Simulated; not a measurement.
Species: Lr3+. Configuration: [Rn] 5f14.

Calculated with a radial shooting solver on a logarithmic mesh with Libxc functionals: scalar-relativistic Kohn-Sham, PBE, spin-unpolarised, spherical densities, finite nucleus; Fermi nuclear charge, rms radius 5.95 fm (estimated from 0.836 A^(1/3) + 0.57 fm).

Energy parts (eV):
part                       energy
total                 -1020168.24
kinetic                1268119.97
electron-nucleus      -2643145.69
Hartree                 370677.18
exchange-correlation    -15819.70

Orbitals (lengths in bohr, moments of r in powers of bohr; r(max) is where P^2 peaks):
| orbital | occ. | eigenvalue (eV) | r(max) |
|---|---|---|---|
| 1s | 2 | -153773.7 | 0.006493 |
| 2s | 2 | -30109.59 | 0.04015 |
| 2p | 6 | -23855.85 | 0.03566 |
| 3s | 2 | -7884.948 | 0.1147 |
| 3p | 6 | -6191.647 | 0.1206 |
| 3d | 10 | -4973.328 | 0.09921 |
| 4s | 2 | -2153.844 | 0.2543 |
| 4p | 6 | -1603.514 | 0.2777 |
| 4d | 10 | -1139.104 | 0.2801 |
| 4f | 14 | -678.6395 | 0.2385 |
| 5s | 2 | -523.2931 | 0.5143 |
| 5p | 6 | -345.2360 | 0.5789 |
| 5d | 10 | -183.9323 | 0.6429 |
| 6s | 2 | -96.5144 | 1.071 |
| 6p | 6 | -55.3891 | 1.313 |
| 5f | 14 | -37.5789 | 0.7623 |

The highest occupied level is 5f at -37.579 eV. For comparison, the ionisation energy in NIST's Atomic Spectra Database is 43.6 eV (semi-empirical). In exact Kohn-Sham theory the highest level is minus the ionisation energy, but local and semilocal functionals leave it too shallow, through self-interaction and a potential that decays too fast; potentials with the right tail come closer. Summed over all electrons, <r^2> = 46.48 bohr^2, which gives a Langevin (diamagnetic) susceptibility term of -36.8 x 10^-6 cm^3/mol. The density falls to 0.001 e/bohr^3 at r = 3.21 bohr. The electron density at the nucleus is 1.782e+07 e/bohr^3 (large components only).

Beside tabulated values, note that scalar-relativistic runs lack spin-orbit coupling.

Timing: the calculation behind this took 0.26 s of wall time on one thread (processor not recorded).
